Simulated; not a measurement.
Effect of the nuclear size on the curium ion Cm+, [Rn] 5f7 7s2. Method: Dirac Kohn-Sham, LDA (Slater exchange, Perdew-Wang correlation), spin-unpolarised, spherical densities, finite nucleus; open shells fill j = l - 1/2 first; Fermi nuclear charge, rms radius 5.8153 fm; computed with a radial shooting solver on a logarithmic mesh with Libxc functionals. The rms radius is varied about that value; shifts are against it.

rms radius (fm)  total energy shift (eV)  density at nucleus (e/bohr^3)  1s1/2 shift (meV)  2s1/2 shift (meV)  5p1/2 shift (meV)  6s1/2 shift (meV)  6p1/2 shift (meV)  7s1/2 shift (meV)  7p1/2 (empty) shift (meV)
5.1058                              -123                      9.365e+06             -46800              -8240              -7.58              -26.3              0.876              -2.37                      0.911
5.5071                             -54.0                      8.932e+06             -20600              -3630              -3.35              -11.6              0.384              -1.04                      0.401
5.8153                                 0                      8.633e+06              0.000              0.000              0.000              0.000              0.000              0.000                      0.000
6.3503                              96.3                      8.169e+06              36800               6470               6.01               20.6             -0.679               1.86                     -0.714
7.0133                               220                      7.675e+06              84000              14800               13.8               47.1              -1.54               4.25                      -1.63

Slopes of the eigenvalues against <r^2> in GHz/fm^2, as finite differences over the two radii next to the reference (eigenvalue slopes, not the field-shift constants of lines): 1s1/2 1390000, 2s1/2 244000, 5p1/2 226, 6s1/2 779, 6p1/2 -25.7, 7s1/2 70.3, 7p1/2 (empty) -27.0.

Cost: 5 timed runs behind this needed 0.2 s of wall time each, on one thread (processor not recorded).
